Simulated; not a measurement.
Mean bond length (Å) of eight silicon and germanium compounds: PBE-D3(BJ) beside r2SCAN-D4, computed with an electronic-structure code for isolated molecules in the bases named; differences from unrounded values. The eight are the first of their class met in an unordered collection, after screening for sound electronic states; none was chosen by its value. Each level has its own optimised geometry.

```json
[
 {"molecule": "BFH₆O₂Si₂, SMILES [SiH2]([SiH2]B(O)O)F", "basis": "def2-SVP", "r2SCAN-D4": "1.515", "PBE-D3(BJ)": "1.524", "difference": "0.009"},
 {"molecule": "CH7F2NSi2, SMILES NC([SiH2]F)[SiH2]F", "basis": "def2-SVP", "r2SCAN-D4": "1.468", "PBE-D3(BJ)": "1.479", "difference": "0.010"},
 {"molecule": "C₃H₇ClSi, SMILES [SiH2](/C=C/Cl)C", "basis": "def2-SVP", "r2SCAN-D4": "1.393", "PBE-D3(BJ)": "1.401", "difference": "0.008"},
 {"molecule": "C₂H₁₀O₂Si₂, SMILES OC[SiH]([SiH3])CO", "basis": "def2-SVP", "r2SCAN-D4": "1.425", "PBE-D3(BJ)": "1.433", "difference": "0.008"},
 {"molecule": "H₁₁NSi₄, SMILES N[Si]([SiH3])([SiH3])[SiH3]", "basis": "def2-SVP", "r2SCAN-D4": "1.622", "PBE-D3(BJ)": "1.631", "difference": "0.009"},
 {"molecule": "methylsilylboronic acid (CH7BO2Si), SMILES OB(O)[SiH2]C", "basis": "def2-SVP", "r2SCAN-D4": "1.355", "PBE-D3(BJ)": "1.363", "difference": "0.008"},
 {"molecule": "C₂H₉NOSi₂, SMILES [SiH3]OC/C=N\\[SiH3]", "basis": "def2-SVP", "r2SCAN-D4": "1.422", "PBE-D3(BJ)": "1.431", "difference": "0.010"},
 {"molecule": "C₂H₆O₂Si, SMILES CC(=O)O[SiH3]", "basis": "def2-SVP", "r2SCAN-D4": "1.354", "PBE-D3(BJ)": "1.364", "difference": "0.010"}
]
```

PBE-D3(BJ) lies below r2SCAN-D4 in 0 and above it in 8 of the eight; the mean signed difference is 0.009 and the largest 0.010 Å.
